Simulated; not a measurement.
Reactions of C2H9FSi2, SMILES `C[SiH2]C[SiH2]F`.

Calculated with an electronic-structure code (gas phase, PBE0-D4/def2-TZVP geometries, no zero-point term in ΔE). CCSD(T)/CBS is the MP2 limit (def2-TZVPP, def2-QZVPP) plus CCSD(T) − MP2 in def2-TZVPP, frozen cores. This one scheme is used for every species. Functionals use def2-TZVPP. Triplets are unrestricted, without spin–orbit coupling. Each species was taken in one conformer, which may not be the lowest.

| reaction | CCSD(T)/CBS(def2) (kJ/mol) |
| --- | --- |
| `C[SiH2]C[SiH2]F` → `CC[SiH2]F` + `[SiH2]` | 295 |
| `C[SiH2]C[SiH2]F` + `OC=S` → `O[SiH2]F` + `C[SiH2]CC=S` | ? |
| `C[SiH2]C[SiH2]F` → `C[SiH2][SiH2]F` + `[CH2]` (triplet) | ? |
| `C[SiH2]C[SiH2]F` + H–F → `F[SiH2]C[SiH2]F` + CH₄ | -138 |
| `C[SiH2]C[SiH2]F` + `NC[SiH3]` → `F[SiH2]NC[SiH3]` + `C[SiH2]C` | -55 |
| `C[SiH2]C[SiH2]F` → `C[SiH2]F` + `C[SiH]` | ? |
| `C[SiH2]C[SiH2]F` + `C[NH][AlH2]` → `C[SiH2][N](C)[AlH2]` + `C[SiH2]F` | -49 |
| `C[SiH2]C[SiH2]F` + `[BH2][AlH][O][SiH3]` → `[BH2][AlH][O][SiH2]C` + `F[SiH2]C[SiH3]` | -3 |
| `C[SiH2]C[SiH2]F` + HCl → `C[SiH2]C[SiH2]Cl` + H–F | 34 |
| `C[SiH2]C[SiH2]F` + HCl → `C[SiH2]Cl` + `C[SiH2]F` | -95 |

**Question.** Fill in the missing values. (Estimate.)

**Answer.** The program gave: `C[SiH2]C[SiH2]F` + `OC=S` → `O[SiH2]F` + `C[SiH2]CC=S`: -110.2 kJ/mol; `C[SiH2]C[SiH2]F` → `C[SiH2][SiH2]F` + `[CH2]` (triplet): +501.4 kJ/mol; `C[SiH2]C[SiH2]F` → `C[SiH2]F` + `C[SiH]`: +240.6 kJ/mol.

Largest T1 diagnostic: 0.018, for `OC=S`.

Wall times of runs on species here (2 to 15 atoms): PBE0-D4/def2-TZVPP single point (24 runs), 0.15 to 4.7 s each on 2 to 4 threads, plus one NVIDIA H100 GPU for one of the runs; PBE0-D4/def2-TZVP vibrational analysis (18 runs), 0.9 s to 3.1 min each on 2 to 4 threads, plus one NVIDIA H100 GPU for one of the runs. They ran on various AMD EPYC, Arm Neoverse and Intel Xeon processors (where recorded). Some hosts and some GPUs were shared with other jobs. The program was a development build.
